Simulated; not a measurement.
Total energies of CH6BNSi.

Z-matrix (Å, degrees):
```
N
B 1 1.574
C 1 1.482 2 63.0
H 1 1.014 2 125.5 3 107.9
H 1 1.012 2 115.0 3 -106.5
Si 2 1.943 1 94.2 3 -52.0
H 2 1.190 1 120.1 3 126.1
H 3 1.082 1 117.2 2 -130.7
H 6 1.481 2 119.0 1 142.1
H 6 1.494 2 128.6 1 -48.8
```

Charge 0, multiplicity 1. The bonds changed during the relaxation, so this is another structure than the one it started from. Geometry: relaxed with PBE0-D4/def2-TZVP. It is one conformer, not always the lowest. Basis def2-TZVPP.

RPA on PBE orbitals: Hartree–Fock energy of these orbitals -409.36066 Eh, correlation -1.04579 Eh (frozen core).

```
             functional  energy without D4 (Eh)  D4 term (kJ/mol)
            LDA (SPW92)              -408.52564                 –
                    PBE              -410.48747             -18.8
                 revPBE              -410.70716             -61.0
                   BLYP              -410.73537             -42.3
                 r2SCAN              -410.70124              -4.4
                 B97M-V              -410.73248                 –
                   PBE0              -410.53261             -15.6
                  B3LYP              -410.82748             -30.5
                r2SCANh              -410.69490              -4.6
                r2SCAN0              -410.68621              -5.1
HSE06 (plane-wave form)              -410.51857             -14.5
                  BHLYP              -410.72318             -22.8
              CAM-B3LYP              -410.73646             -15.7
                LC-ωPBE              -410.63222                 –
                ωB97X-V              -410.72177                 –
                ωB97M-V              -410.71959                 –
                 B2PLYP              -410.56648                 –
               PBE-QIDH              -410.42642                 –
```

B3LYP takes the VWN-RPA correlation (the form of Gaussian; ORCA's B3LYP/G). HSE06 is the plane-wave form, built on full-range PBE exchange. The double hybrids freeze the cores in their second-order part.

LC-ωPBE has ω = 0.4 bohr⁻¹.

Wall times of runs on this molecule (10 atoms): LC-wPBE/def2-TZVPP single point, 2.7 s; PBE0-D4/def2-TZVPP single point, 2.8 s; wB97X-V/def2-TZVPP single point, 7.5 s; wB97M-V/def2-TZVPP single point, 10 s; PBE0-D4/def2-TZVP relaxation, 26 s; PBE0-D4/def2-TZVP vibrational analysis, 1.9 min. They ran on 2 threads of AMD EPYC 7B13. The hosts were shared with other jobs. The program was a development build.
